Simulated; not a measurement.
Lr96+, configuration [He] 2s2 2p3.

All-electron calculation, scalar-relativistic Kohn-Sham, BLYP, spin-polarised, spherical densities, finite nucleus; open shells are filled with parallel spins first (spin-orbit coupling, left out, can overturn this in heavy ions); Fermi nuclear charge, rms radius 5.95 fm (estimated from 0.836 A^(1/3) + 0.57 fm). Program: a radial shooting solver on a logarithmic mesh with Libxc functionals.

Energy parts (hartree):
part                       energy
total                 -19850.8863
kinetic                27660.5055
electron-nucleus      -48041.7105
Hartree                  698.0286
exchange-correlation    -167.7098

Orbitals (lengths in bohr, moments of r in powers of bohr; r(90%) holds 90 % of the orbital's charge):
orbital  occ.  eigenvalue (hartree)  r(90%)  <1/r>
1s up       1             -6119.014  0.0214  153.2
1s down     1             -6116.153  0.0214  153.3
2s up       1             -1530.693  0.0735  37.08
2s down     1             -1525.309  0.0736  37.01
2p up       3             -1302.812  0.0733  28.76
2p down     0             -1296.945  0.0735  28.71

The highest occupied level is 2p up at -35451 eV. The electron density at the nucleus is 1.718e+07 e/bohr^3 (large components only).

Timing: the run behind this needed 0.07 s of wall time on one thread (processor not recorded).
